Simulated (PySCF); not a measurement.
A species of formula C3H6F3NSi has this rotational fingerprint, computed with PBE0/def2-SVPD in PySCF (dipole) on a GFN2-xTB geometry, gas phase:

* Rotational constants: A = 3218, B = 868.7, C = 762.7 MHz
* Dipole components: |μa| = 0.65 D, |μb| = 1.16 D, |μc| = 0.29 D
* Inertial defect: -76.19 u·Å²
* κ: -0.91

Problem. Which structure is it? (One computed conformer of each.)
A. `[F:1][C:2]([F:3])([F:4])[CH2:5]/[CH:6]=[N:7]/[SiH3:8]` with C2–C5–C6–N7 129°
B. `[F:1][C:2]([F:3])=[C:4]([F:5])[CH2:6][NH:7][SiH3:8]` with C2–C4–C6–N7 -95°, C4–C6–N7–Si8 -78°

Solution. B. It is FC(F)=C(F)CN[SiH3], a near-prolate asymmetric top, point group C1. The candidates at the same level (rigid rotor, commonest isotopes):

```tsv
SMILES	A (MHz)	B (MHz)	C (MHz)	μa (D)	μb (D)	μc (D)	Δ (u·Å²)	point group	rotor
FC(F)(F)C/C=N/[SiH3]	4612	654.1	651.7	1.21	1.08	0.94	-106.72	C1	–
FC(F)=C(F)CN[SiH3]	3218	868.7	762.7	0.65	1.16	0.29	-76.19	C1	near-prolate asymmetric top
```

`FC(F)(F)C/C=N/[SiH3]` has A 43 % too high. No structure here is proved a minimum.

Cost: of two timed runs behind this (TDDFT PBE0/def2-SVPD; inputs of 14 atoms), the shorter took 66 s of wall time and the longer 74 s, on one thread of Arm Neoverse N1. The hosts were shared with other jobs, which can slow a run.
